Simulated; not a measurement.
Species: Es85+. Configuration: [Ne] 3s2 3p2.

Calculated with a radial shooting solver on a logarithmic mesh with Libxc functionals: Dirac Kohn-Sham, relativistic LDA (MacDonald-Vosko exchange, VWN5 correlation), spin-unpolarised, spherical densities, finite nucleus; open shells fill j = l - 1/2 first; Fermi nuclear charge, rms radius 5.85 fm (estimated from 0.836 A^(1/3) + 0.57 fm).

Energy parts (Ry):
part                        energy
total                  -47290.3963
kinetic                 64674.8281
electron-nucleus      -115025.4553
Hartree                  3355.4371
exchange-correlation     -295.2062

Orbitals (lengths in bohr, moments of r in powers of bohr; <r^-3> diverges for s and p1/2):
orbital  occ.  eigenvalue (Ry)       <r^4>  <r^-3>  small-component weight
1s1/2       2        -10734.89   1.338e-07       -                1.50e-01
2s1/2       2        -2549.164  0.00001662       -                3.66e-02
2p1/2       2        -2495.996   9.183e-06       -                3.67e-02
2p3/2       4        -2086.072  0.00001925   47030                3.03e-02
3s1/2       2        -1028.078   0.0004639       -                1.45e-02
3p1/2       2        -1008.815   0.0003723       -                1.44e-02
3p3/2       0        -895.8180   0.0006024   14420                1.27e-02

The highest occupied level is 3p1/2 at -13725.6 eV. For comparison, the ionisation energy in NIST's Atomic Spectra Database is 13810 eV (theoretical). In exact Kohn-Sham theory the highest level is minus the ionisation energy, but local and semilocal functionals leave it too shallow, through self-interaction and a potential that decays too fast; potentials with the right tail come closer.

Beside tabulated values, note that spin-unpolarised runs miss the spin-polarisation part of the exchange energy of open shells.

The run behind this took 0.05 s (wall time) on one thread (processor not recorded).
